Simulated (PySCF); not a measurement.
H5AlClNO2 (SMILES N.[OH][Al]([OH])[Cl]), singlet, at a GFN2-xTB geometry (such geometries of metal compounds can be far from the true shape). Base run: B3LYP/6-31G (PySCF).

Input for PySCF:
```python
from pyscf import gto, scf, dft, solvent

mol = gto.Mole()
mol.atom = '''
    Al   -0.334028    0.056979    0.167672
    Cl    1.644393    0.588345    0.424707
    O    -0.934499   -1.130844    1.157153
    H    -1.101804   -1.610392    1.950918
    O    -1.350778    1.204043   -0.465593
    H    -1.753801    2.046623   -0.590707
    N    -0.242122   -1.117059   -1.545169
    H    -1.201907   -1.400845   -1.707282
    H     0.330866   -1.943654   -1.417747
    H     0.091400   -0.600504   -2.351236
'''
mol.basis = '6-31g'
mol.charge = 0
mol.spin = 0
mol.verbose = 4
mol.build()

mf = dft.RKS(mol)
mf.xc = 'b3lyp'
mf.kernel()
```

Each row names what was changed in the base input (with any setting that the change needs).

```
change                                                   ΔE vs base (kcal/mol)  dipole (D)  HOMO-LUMO gap (eV)
-------------------------------------------------------  ---------------------  ----------  ------------------
base                                                                     0.000        4.85                7.67
model = IEF-PCM; solvent = n-hexane; vdw_scale = 1.1                     -8.81        5.16                8.07
model = C-PCM; solvent = n-hexane                                        -7.92        5.15                8.05
model = IEF-PCM; solvent = dichloromethane                              -14.90        5.43                8.24
model = IEF-PCM; solvent = n-hexane; vdw_scale = 1.0                    -11.71        5.18                8.14
model = IEF-PCM; solvent = n-hexane; lebedev_order = 41                  -6.75        5.13                8.01
model = IEF-PCM; solvent = acetonitrile                                 -16.90        5.50                8.27
model = IEF-PCM; solvent = chloroform                                   -12.70        5.35                8.19
model = IEF-PCM; solvent = n-hexane; r_probe = 0.5                       -2.92        5.04                7.86
model = ddCOSMO; solvent = n-hexane                                      -5.64        5.11                7.99
model = SS(V)PE; solvent = n-hexane                                      -6.70        5.13                8.01
model = IEF-PCM; solvent = n-hexane                                      -6.74        5.13                8.01
```

The base is the gas phase, so ΔE is the electrostatic part of solvation at a fixed geometry, without cavity and dispersion terms.
